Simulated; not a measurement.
Consider the isomerisation: `C[S][Al]([OH])[SiH3]` → `C[SiH](S)[AlH][OH]`.

Program: an electronic-structure code. Geometries: PBE0-D4/def2-TZVP. ΔE: electronic, gas phase. CCSD(T)/CBS adds triple-zeta CCSD(T) − MP2 to the extrapolated MP2 energy (def2 sets, frozen cores). DFT in def2-TZVPP. One conformer a species, not always the lowest. Close contacts that the SMILES don't draw, and that count in the energies: Al···S 2.63 Å in `C[SiH](S)[AlH][OH]`.

```
               species  B2PLYP energy (Eh)
`C[S][Al]([OH])[SiH3]`         -1047.37727
  `C[SiH](S)[AlH][OH]`         -1047.37150
```

(1) Work out ΔE.

Largest T1 diagnostic among the species: 0.013.

Answers

(1) ΔE = (-1047.37150) − (-1047.37727) = 0.00577 Eh = +0.16 eV. CCSD(T)/CBS gives +0.12 eV.

In def2-TZVPP, CCSD(T) changes the Hartree–Fock value by −0.20 eV (the triples alone add −0.03 eV) and MP2 changes it by −0.24 eV. The D4 term adds −0.04 eV with B3LYP and −0.02 eV with PBE0; it sums over pairs of atoms, weighted by their polarisabilities, and B3LYP, whose exchange is more repulsive, gets the larger term.

B3LYP here is the variant with VWN-RPA as its local correlation; programs differ in this.

Wall times of runs on species here (12 atoms): PBE0-D4/def2-TZVPP single point (2 runs), 3.9 to 4.2 s each; PBE0-D4/def2-TZVP relaxation (2 runs), 25 to 50 s each; CCSD(T)/def2-TZVPP single point (2 runs), 3.1 to 3.7 min each. They ran on 4 threads of Arm Neoverse V2. The hosts were shared, so the times are rough. The program was a development build.
